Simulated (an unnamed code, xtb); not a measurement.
## BClGe2H4: which of two structures lies lower

Structure X: a singlet given by its coordinates. Structure Y: a singlet given by its coordinates. Both are isolated molecules in the gas phase, relaxed with BLYP-D3(BJ)/def2-SVP.

X (Å):

```xyz
8

B    -0.3358   -1.9345   -0.7256
Cl   -1.0100   -0.8032    2.2379
Ge    0.9196   -0.9665    0.7232
Ge   -1.0844   -2.9375    1.0197
H     1.7256   -1.8816    1.7548
H    -1.1753   -1.1346   -1.0823
H     0.2273   -2.6306   -1.5488
H    -0.0303   -3.6087    2.0145
```

Close contacts (Å): B1–Ge3 2.15, B1–Ge4 2.15, Cl2–Ge3 2.46, Cl2–Ge4 2.46, B1–H6 1.21, B1–H7 1.22, Ge3–H5 1.60, Ge4–H8 1.60.

Y (Å):

```xyz
8

B    -0.2634   -0.5118   -0.1366
Cl   -2.9364   -0.8356   -1.8521
Ge   -1.9457   -1.6206    0.2119
Ge   -0.8151    0.6467   -1.7288
H    -2.1698   -3.1566    0.0029
H    -3.0272   -1.1501    1.2355
H     0.5769   -0.2735    0.7046
H     0.2458   -1.0394   -1.2074
```

Close contacts (Å): B1–Ge3 2.04, B1–Ge4 2.04, Cl2–Ge3 2.42, Cl2–Ge4 2.59, B1–H7 1.21, B1–H8 1.30, Ge3–H5 1.57, Ge3–H6 1.56, Ge4–H8 2.06.

Runs give these differences E(Y) − E(X): GFN2-xTB +5.79 kcal/mol; HF/STO-3G −21.18 kcal/mol (at GFN2-xTB geometries); r2SCAN-D4/def2-SVP +5.19 kcal/mol (at GFN2-xTB geometries).

Problem. Estimate which is lower in electronic energy at CCSD(T)/def2-SVP + ΔMP2/def2-TZVPP, and by roughly how much.

Solution. Too close to call at this level: CCSD(T)/def2-SVP + ΔMP2/def2-TZVPP gives E(Y) − E(X) = −0.71 kcal/mol.

How the difference moves with the method:

```csv
level,geometry,E(Y) − E(X) (kcal/mol),departure from the last row (kcal/mol),"job, with rough time for the two"
GFN2-xTB,GFN2-xTB,+5.79,+6.50,optimisation
HF/STO-3G,GFN2-xTB,−21.18,−20.47,"single point, 0.63 s"
r2SCAN-D4/def2-SVP,GFN2-xTB,+5.19,+5.90,"single point, 4.1 s"
BLYP-D3(BJ)/def2-SVP,BLYP-D3(BJ)/def2-SVP,+1.57,+2.28,"optimisation, 49 s"
HF/def2-SVP,BLYP-D3(BJ)/def2-SVP,−14.97,−14.26,part of the CCSD(T) run
MP2/def2-SVP,BLYP-D3(BJ)/def2-SVP,−4.74,−4.02,part of the CCSD(T) run
CCSD(T)/def2-SVP,BLYP-D3(BJ)/def2-SVP,−3.66,−2.95,single point
CCSD(T)/def2-SVP + ΔMP2/def2-TZVPP,BLYP-D3(BJ)/def2-SVP,−0.71,,"single point, 44 s"
```

The largest departure from CCSD(T)/def2-SVP + ΔMP2/def2-TZVPP is that of HF/STO-3G, 20.47 kcal/mol. The last row adds to CCSD(T) the change of the MP2 difference between the two basis sets, here +2.95 kcal/mol.

With harmonic frequencies from BLYP-D3(BJ)/def2-SVP (ideal gas, rigid rotor, one conformer each, 600 K, 1 atm): the zero-point term adds +0.18 kcal/mol; ΔH is −0.84 and ΔG −0.46 kcal/mol.

The correlated steps freeze 24 core orbitals; the filled d shell of Ge is correlated, in a basis made for valence electrons. Mirror images aren't counted in ΔG. Run with the unnamed code, xtb 6.7.1; the last row on 2 threads of Arm Neoverse V2 on a shared host.
